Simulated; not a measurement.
Spin states of Ge(OMe)4, started from a rough parent molecule geometry. Each multiplicity (1, 3) was relaxed separately from this start (or a copy with other small noise):

```xyz
21

C     -0.7975    -2.3692    -1.3600
O     -0.6590    -0.9060    -1.3416
Ge     0.0719    -0.0118     0.0358
O     -0.3798     1.6351    -0.3484
C     -1.6476     2.1219    -0.8713
O     -0.6350    -0.7505     1.4315
C     -0.2444    -0.4867     2.7910
O      1.7633    -0.0404     0.1685
C      2.6936     0.7425    -0.5262
H     -1.6622    -2.5472    -2.0546
H     -1.0182    -2.7635    -0.3588
H      0.0643    -2.8055    -1.7473
H     -2.2926     2.5076    -0.0678
H     -2.1591     1.3620    -1.4203
H     -1.3868     2.9195    -1.5832
H      0.8052    -0.5831     2.9394
H     -0.5801     0.4835     3.0908
H     -0.7592    -1.2294     3.3957
H      2.6443     0.4438    -1.6156
H      2.4767     1.7781    -0.4442
H      3.7024     0.4994    -0.1135
```

Charge 0. Energies are electronic, without zero-point terms. Runs at multiplicity 5 are not shown (unconverged, doubtful or too high), so this orders the listed states alone. The multiplicity alone is fixed; the spatial state is the one that the search reached.

Results with PBE0/def2-SVP (unrestricted):

| state | ΔE (kcal/mol) | <S²> | point group | bonding | Hessian |
|---|---|---|---|---|---|
| singlet | 0.0 | 0.00 | S4 | same bonds, tetrahedral | minimum |
| triplet | 84.5 | 2.01 | C1 | complex of C3H9GeO3 + CH3O (closest contact O···H 2.3 Å) | minimum of the loosely bound pieces |

- singlet: distances Ge3–O2 1.754 Å, Ge3–O4 1.754 Å, Ge3–O6 1.754 Å, Ge3–O8 1.754 Å; angles at Ge3 106, 106, 106, 106, 116, 116°.
- triplet: distances Ge3–O2 1.800 Å, Ge3–O6 1.795 Å, Ge3–O8 1.791 Å; angles at Ge3 102, 102, 109°.

triplet: Which piece holds the spin is not read from the run.
triplet: Distances between the pieces and their soft modes are only loosely converged.
